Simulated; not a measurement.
Geometry (Å), basis aug-cc-pVDZ:
```xyz
9

C     -1.70248     0.40861     0.05613
C     -1.14552    -0.58958     0.75643
C      0.37163    -0.79890     0.57772
C      1.10020     0.10325    -0.34161
N      1.54147     0.87314    -1.08421
H     -2.77365     0.60733     0.13996
H     -1.17851     1.09109    -0.63303
H      0.55617    -1.82331     0.23617
H      0.86264    -0.72747     1.55442
```

Output of a run of the program:

```
WARN dft: RAYON_NUM_THREADS=4 ignored (pool sized by the plan → 4); use --threads N
Functional definition: HF
integrals: 0.45 GiB planned
1522 factors; integrals over basis functions are off by at most 9.2e-4 eV
mean field: 0.70 GiB planned
mean field evaluation 1: about -5661.5011 eV, gradient 3.3e1 eV
mean field evaluation 2: about -5661.5112 eV, gradient 3.3e1 eV
mean field evaluation 4: about -5664.9338 eV, gradient 5.7e0 eV
mean field evaluation 8: about -5665.0555 eV, gradient 4.1e-1 eV
mean field evaluation 16: about -5664.9223 eV, gradient 5.7e0 eV
mean field evaluation 32: about -5655.4695 eV, gradient 5.2e-2 eV
mean field -5665.05701689 eV, -208.1870054571 hartree, gradient 1.9e-6 eV, S^2 0.000000; 0 other end points of the search recorded, 0 dependent functions left out
5 core orbitals not correlated
reference -5665.05701689 eV, -208.1870054571 hartree; 13, 13 occupied and 133, 133 virtual orbitals, 1522 factors
densities: 2.59 GiB planned
second order -19.61186365 eV of doubles, -0.00000000 eV of singles
coupled cluster: 1.36 GiB planned
cycle   1  -19.69393501 eV  change   -8.2e-2 eV  update   1.2e-1
cycle   2  -20.30853658 eV  change   -6.1e-1 eV  update   3.9e-2
cycle   3  -20.47072224 eV  change   -1.6e-1 eV  update   2.3e-2
cycle   4  -20.46955946 eV  change    1.2e-3 eV  update   8.3e-3
cycle   5  -20.46902148 eV  change    5.4e-4 eV  update   5.4e-3
cycle   6  -20.47093384 eV  change   -1.9e-3 eV  update   2.5e-3
cycle   7  -20.46959191 eV  change    1.3e-3 eV  update   1.3e-3
cycle   8  -20.46926172 eV  change    3.3e-4 eV  update   5.8e-4
cycle   9  -20.46940956 eV  change   -1.5e-4 eV  update   2.7e-4
cycle  10  -20.46938273 eV  change    2.7e-5 eV  update   1.0e-4
cycle  11  -20.46933687 eV  change    4.6e-5 eV  update   5.1e-5
cycle  12  -20.46940237 eV  change   -6.5e-5 eV  update   2.4e-5
cycle  13  -20.46940633 eV  change   -4.0e-6 eV  update   9.1e-6
cycle  14  -20.46941872 eV  change   -1.2e-5 eV  update   4.8e-6
perturbative correction -0.96115157 eV, -0.0353216688 hartree
the calculation of the forces begins
Total energy: -5686.48758718 eV, -208.9745643892 hartree
Atom 0 at    -1.702477     0.408612     0.056127 Å, force    -0.604896     0.925944    -0.629101 eV/Å
Atom 1 at    -1.145516    -0.589575     0.756427 Å, force     0.309008    -1.250835     0.967971 eV/Å
Atom 2 at     0.371632    -0.798895     0.577717 Å, force    -0.131953    -0.235631     0.226555 eV/Å
Atom 3 at     1.100201     0.103250    -0.341613 Å, force    -0.995079    -1.498473     1.477013 eV/Å
Atom 4 at     1.541471     0.873144    -1.084210 Å, force     1.294907     2.051953    -2.006823 eV/Å
Atom 5 at    -2.773648     0.607335     0.139962 Å, force    -0.408317     0.079191     0.029097 eV/Å
Atom 6 at    -1.178507     1.091093    -0.633032 Å, force     0.292101     0.290933    -0.309760 eV/Å
Atom 7 at     0.556169    -1.823313     0.236174 Å, force     0.059808    -0.404329    -0.145478 eV/Å
Atom 8 at     0.862642    -0.727466     1.554418 Å, force     0.184421     0.041247     0.390526 eV/Å
Dipole moment:     0.674217    -0.010461    -0.148050 e Å
```

Task: Write an input that produces this run.

Result: One answer among several that fit: 
Input:
```yaml
crystal:
  periodic: [false, false, false]
  atoms:
    - {symbol: C, position_ang: [-1.70247716, 0.40861166, 0.05612660]}
    - {symbol: C, position_ang: [-1.14551551, -0.58957546, 0.75642688]}
    - {symbol: C, position_ang: [0.37163249, -0.79889547, 0.57771698]}
    - {symbol: C, position_ang: [1.10020115, 0.10325037, -0.34161312]}
    - {symbol: N, position_ang: [1.54147121, 0.87314363, -1.08420951]}
    - {symbol: H, position_ang: [-2.77364825, 0.60733457, 0.13996225]}
    - {symbol: H, position_ang: [-1.17850729, 1.09109328, -0.63303167]}
    - {symbol: H, position_ang: [0.55616880, -1.82331349, 0.23617418]}
    - {symbol: H, position_ang: [0.86264248, -0.72746638, 1.55441779]}
basis:
  gaussian:
    orbitals: aug-cc-pVDZ
total_charge: -1
magnetization: {spin_polarized: false}
correlation: {method: ccsd_t, electrons: outside_noble_gas}
output: {forces: true}
```
